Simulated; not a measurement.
An input meant for the cluster WSe2²⁻ (charge -2, singlet; atoms displaced at random, 0.03 Å in each coordinate).

```yaml
crystal:
  periodic: [false, false, false]
  atoms:
    - {symbol: W, position_ang: [-0.365940, -0.598890, 0.088923]}
    - {symbol: Se, position_ang: [1.976125, -0.778510, -0.161863]}
    - {symbol: h, position_ang: [-1.589640, 1.349946, 0.136798]}
basis:
  gaussian: {orbitals: def2-mTZVPP, nuclear_model: gaussian}
total_charge: -2
hamiltonian: {xc: {name: rPW86-PBE}, dispersion: rvv10}
output: {forces: true}
```

```sh
$ dft run in.yaml --threads 4 --pin off --events-out ev --progress --plain --max-ram 3916MiB
```

Shortened log:

```
Error: YAML parse error: error: line 6 column 16: `h` is not an element symbol (H … Og, case-exact)
 --> <input>:6:16
4 |     - {symbol: W, position_ang: [-0.365940, -0.598890, 0.088923]}
5 |     - {symbol: Se, position_ang: [1.976125, -0.778510, -0.161863]}
6 |     - {symbol: h, position_ang: [-1.589640, 1.349946, 0.136798]}
7 | basis:
8 |   gaussian: {orbitals: def2-mTZVPP, nuclear_model: gaussian}
```

What is wrong with this run?

An element symbol is wrong. The input was rejected before any iteration.

Run time: the run behind this (3 atoms in its input) lasted 0.05 s of wall time on 4 threads of Arm Neoverse V1. The host was shared with other jobs. The program was a development build.
